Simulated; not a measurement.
The numbers below are computed, except where a source is named.
Hf27+, configuration [Kr] 4d7 5s2 (not the ground configuration).

Code: a radial shooting solver on a logarithmic mesh with Libxc functionals. Model: scalar-relativistic Kohn-Sham, HCTH/407, spin-polarised, spherical densities, finite nucleus; open shells are filled with parallel spins first (spin-orbit coupling, left out, can overturn this in heavy ions); Fermi nuclear charge, rms radius 5.347 fm.

Energy parts (hartree):
total: -14722.7592
kinetic: 16163.3936
electron-nucleus: -34669.4817
Hartree: 4058.7877
exchange-correlation: -275.4587

Orbitals (lengths in bohr, moments of r in powers of bohr; <r^-3> diverges for s and p1/2):
orbital  occ.  eigenvalue (hartree)  <r^-3>       <r^4>  <1/r>
1s up       1             -2433.299       -   6.634e-07  83.74
1s down     1             -2433.295       -   6.633e-07  83.74
2s up       1             -446.3572       -   0.0001008  19.55
2s down     1             -446.2449       -   0.0001008  19.56
2p up       3             -396.5069   17760  0.00007821  17.85
2p down     3             -396.4145   17770  0.00007819  17.85
3s up       1             -129.3059       -    0.003646  7.273
3s down     1             -129.2422       -    0.003637  7.275
3p up       3             -114.3928    3968    0.003860  6.751
3p down     3             -114.3230    3970    0.003849  6.753
3d up       5             -96.86481   516.1    0.002951  6.385
3d down     5             -96.76726   516.0    0.002943  6.385
4s up       1             -51.24775       -     0.06464  3.328
4s down     1             -50.98323       -     0.06486  3.325
4p up       3             -45.92591    1126     0.07674  3.100
4p down     3             -45.66620    1122     0.07715  3.096
4d up       5             -39.23827   138.2     0.08629  2.878
4d down     2             -38.97944   137.8     0.08703  2.874
5s up       1             -26.46710       -      0.6643  1.797
5s down     1             -26.38792       -      0.6725  1.787

The highest occupied level is 5s down at -718.05 eV. Summed over all electrons, <r^2> = 5.791 bohr^2, which gives a Langevin (diamagnetic) susceptibility term of -4.59 x 10^-6 cm^3/mol.

The run behind this took 0.33 s of wall time on one thread (processor not recorded).
